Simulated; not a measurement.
# Nudged elastic band run: C2H6SSi

Input file:

```yaml
crystal:
  periodic: [false, false, false]
  atoms:
    - { symbol: Si, position_ang: [-0.952477, 1.031517, 0.286744] }
    - { symbol: C, position_ang: [-0.000493, -0.333333, -0.591828] }
    - { symbol: C, position_ang: [1.23912, -0.895388, 0.005011] }
    - { symbol: S, position_ang: [-0.186907, -1.991493, 0.147581] }
    - { symbol: H, position_ang: [-0.538254, 2.377331, -0.225197] }
    - { symbol: H, position_ang: [-0.653258, 0.942241, 1.746338] }
    - { symbol: H, position_ang: [-2.416646, 0.863655, 0.052931] }
    - { symbol: H, position_ang: [-0.043207, -0.341173, -1.689033] }
    - { symbol: H, position_ang: [2.027773, -1.230803, -0.676758] }
    - { symbol: H, position_ang: [1.607548, -0.473654, 0.947211] }
basis:
  gaussian: { orbitals: def2-SVP }
hamiltonian:
  xc: pbe0
neb:
  order_check: false
  images: 5
  f_tol: 0.05
  max_iterations: 60
  final_atoms:
    - { symbol: Si, position_ang: [-0.96700325, 1.21847031, 0.44075836] }
    - { symbol: C, position_ang: [0.10183443, 0.08327719, -0.5360018] }
    - { symbol: C, position_ang: [1.29312543, -0.63250569, -0.12409412] }
    - { symbol: S, position_ang: [-0.20685476, -1.68276378, -0.33363258] }
    - { symbol: H, position_ang: [-0.4638761, 2.61477494, 0.24777448] }
    - { symbol: H, position_ang: [-1.03504233, 1.00593325, 1.9371493] }
    - { symbol: H, position_ang: [-2.36850689, 1.11728986, -0.07153399] }
    - { symbol: H, position_ang: [-0.01324018, -2.1903104, -1.59775502] }
    - { symbol: H, position_ang: [2.0607773, -0.9073355, -0.87118189] }
    - { symbol: H, position_ang: [1.68198535, -0.67793017, 0.91151726] }
  initial_path:
    images:
      - { positions_ang: [[-0.952477, 1.031517, 0.286744], [-0.000493, -0.333333, -0.591828], [1.23912, -0.895388, 0.005011], [-0.186907, -1.991493, 0.147581], [-0.538254, 2.377331, -0.225197], [-0.653258, 0.942241, 1.746338], [-2.416646, 0.863655, 0.052931], [-0.043207, -0.341173, -1.689033], [2.027773, -1.230803, -0.676758], [1.607548, -0.473654, 0.947211]] }
      - { positions_ang: [[-0.92600227, 1.03873716, 0.30312062], [0.02299076, -0.27394188, -0.60909798], [1.24682164, -0.84848696, -0.00742463], [-0.12308393, -1.92724474, 0.04050279], [-0.48058588, 2.40249384, -0.1292774], [-0.71704338, 0.9150862, 1.76046544], [-2.38268809, 0.94239597, 0.00294821], [-0.21638118, -0.66394221, -1.67768828], [2.06420057, -1.14697721, -0.65468063], [1.59497076, -0.48922018, 0.97413187]] }
      - { positions_ang: [[-0.89952753, 1.04595732, 0.31949724], [0.04647451, -0.21455075, -0.62636796], [1.25452329, -0.80158592, -0.01986026], [-0.05926086, -1.86299647, -0.06657542], [-0.42291775, 2.42765668, -0.0333578], [-0.78082877, 0.8879314, 1.77459288], [-2.34873017, 1.02113695, -0.04703458], [-0.38955537, -0.98671143, -1.66634357], [2.10062813, -1.06315141, -0.63260325], [1.58239352, -0.50478637, 1.00105274]] }
      - { positions_ang: [[-0.8730528, 1.05317748, 0.33587386], [0.06995827, -0.15515963, -0.64363794], [1.26222493, -0.75468488, -0.03229589], [0.0045622, -1.79874821, -0.17365364], [-0.36524963, 2.45281952, 0.06256179], [-0.84461415, 0.8607766, 1.78872032], [-2.31477226, 1.09987792, -0.09701737], [-0.56272955, -1.30948064, -1.65499885], [2.1370557, -0.97932562, -0.61052588], [1.56981629, -0.52035255, 1.02797361]] }
      - { positions_ang: [[-0.90436962, 1.10827509, 0.37083536], [0.08058366, -0.07568069, -0.60775923], [1.2725251, -0.71395848, -0.0628953], [-0.06591012, -1.76008673, -0.22697995], [-0.39812512, 2.50680466, 0.12429936], [-0.90809021, 0.90916215, 1.83819664], [-2.3326838, 1.1056819, -0.08852291], [-0.37956643, -1.60309056, -1.63591757], [2.11162957, -0.95532891, -0.69741121], [1.60720597, -0.57287842, 0.98915482]] }
      - { positions_ang: [[-0.93568643, 1.1633727, 0.40579686], [0.09120905, 0.00379825, -0.57188051], [1.28282526, -0.67323208, -0.09349471], [-0.13638244, -1.72142525, -0.28030627], [-0.43100061, 2.5607898, 0.18603692], [-0.97156627, 0.9575477, 1.88767297], [-2.35059535, 1.11148588, -0.08002845], [-0.19640331, -1.89670048, -1.6168363], [2.08620343, -0.93133221, -0.78429655], [1.64459566, -0.6254043, 0.95033604]] }
      - { positions_ang: [[-0.96700325, 1.21847031, 0.44075836], [0.10183443, 0.08327719, -0.5360018], [1.29312543, -0.63250569, -0.12409412], [-0.20685476, -1.68276378, -0.33363258], [-0.4638761, 2.61477494, 0.24777448], [-1.03504233, 1.00593325, 1.9371493], [-2.36850689, 1.11728986, -0.07153399], [-0.01324018, -2.1903104, -1.59775502], [2.0607773, -0.9073355, -0.87118189], [1.68198535, -0.67793017, 0.91151726]] }
```

Launched with:

```bash
$ dft run input.yaml --threads 2 --pin off --max-ram 3072MiB --backend cpu --events-out ev --progress --plain --runs-dir out
```

Output, in part (warnings, iteration lines, the closing report on the highest movable image, with atoms numbered from 0):

```
NEB end point (image 0): max|allowed force component| = 1.754e-2 eV/Å (the criterion of neb.relax_end_points is 1.000e-2)
NEB end point (image 6): max|allowed force component| = 1.963e-2 eV/Å (the criterion of neb.relax_end_points is 1.000e-2)
NEB iter   1: max|band force component| = 8.351e0 eV/Å  barrier→ = 4.7296 eV  barrier← = 1.9999 eV  Δτ_max = 0.2000 Å  (189 SCF iters)
NEB iter   2: max|band force component| = 4.148e0 eV/Å  barrier→ = 3.5903 eV  barrier← = 0.8606 eV  Δτ_max = 0.2000 Å  (151 SCF iters)
NEB iter   3: max|band force component| = 3.550e0 eV/Å  barrier→ = 3.3418 eV  barrier← = 0.6120 eV  Δτ_max = 0.0798 Å  (147 SCF iters)
NEB iter   4: max|band force component| = 1.170e0 eV/Å  barrier→ = 3.2168 eV  barrier← = 0.4871 eV  Δτ_max = 0.0565 Å  (148 SCF iters)
NEB iter   5: max|band force component| = 4.183e-1 eV/Å  barrier→ = 3.1564 eV  barrier← = 0.4267 eV  CI = image 4  Δτ_max = 0.0716 Å  (152 SCF iters)
NEB iter   6: max|band force component| = 2.458e-1 eV/Å  barrier→ = 3.1737 eV  barrier← = 0.4440 eV  CI = image 4  Δτ_max = 0.0399 Å  (146 SCF iters)
NEB iter   7: max|band force component| = 1.817e-1 eV/Å  barrier→ = 3.1686 eV  barrier← = 0.4389 eV  CI = image 4  Δτ_max = 0.0349 Å  (141 SCF iters)
NEB iter   8: max|band force component| = 6.356e-2 eV/Å  barrier→ = 3.1654 eV  barrier← = 0.4357 eV  CI = image 4  Δτ_max = 0.0424 Å  (144 SCF iters)
NEB iter   9: max|band force component| = 7.551e-2 eV/Å  barrier→ = 3.1651 eV  barrier← = 0.4354 eV  CI = image 4  Δτ_max = 0.0092 Å  (148 SCF iters)
NEB iter  10: max|band force component| = 2.880e-2 eV/Å  barrier→ = 3.1645 eV  barrier← = 0.4348 eV  CI = image 4  Δτ_max = 0.0000 Å  (261 SCF iters)
Total energy: -20863.69566929 eV, -766.7266739256 hartree
Atom 0 at    -0.907334     1.157890     0.355021 Å, force    -0.004593    -0.028106     0.007550 eV/Å
Atom 1 at     0.197186     0.095694    -0.708194 Å, force    -0.003156    -0.017224     0.006207 eV/Å
Atom 2 at     1.259162    -0.693810    -0.107400 Å, force     0.003208     0.004510    -0.009454 eV/Å
Atom 3 at    -0.144300    -1.881168    -0.174374 Å, force    -0.006982     0.015343    -0.001461 eV/Å
Atom 4 at    -0.463885     2.575664     0.160073 Å, force    -0.000908     0.000990    -0.000648 eV/Å
Atom 5 at    -0.859639     0.845949     1.830800 Å, force     0.006130     0.007496     0.000392 eV/Å
Atom 6 at    -2.324581     1.032539    -0.097677 Å, force    -0.003297     0.013425    -0.006215 eV/Å
Atom 7 at    -0.305409    -1.547927    -1.501692 Å, force     0.006022     0.001025    -0.000348 eV/Å
Atom 8 at     2.104766    -1.046100    -0.716431 Å, force     0.001818     0.002508     0.001652 eV/Å
Atom 9 at     1.527233    -0.589831     0.962873 Å, force     0.001759     0.000033     0.002325 eV/Å
Dipole moment:     0.239280    -0.401963     0.092609 e Å
```

It converged. Neighbouring images differ by up to 1.7 eV, so the band resolves the path poorly. A vibrational analysis at the climbing image gives one clearly imaginary mode, 743i cm⁻¹: a first-order saddle point. The orbitals stay closed-shell, which can raise the energy where a bond breaks towards radicals; this wasn't checked here.

Final band (atoms are numbered from 1 in the order of the input):

```csv
image,path coordinate (Å),energy (kJ/mol),C2–H8 (Å),S4–H8 (Å)
0,0.00,0.0,1.10,2.47
1,0.47,3.5,1.10,2.42
2,0.93,70.5,1.11,2.05
3,1.40,236.8,1.36,1.63
4,1.87,305.3,1.89,1.38
5,2.35,282.3,2.29,1.34
6,2.82,263.4,2.51,1.38
```

The run took 100 s on 2 threads of Intel(R) Xeon(R) Platinum 8375C CPU @ 2.90GHz (Ice Lake), with other jobs on the host, peak memory 0.21 GiB.
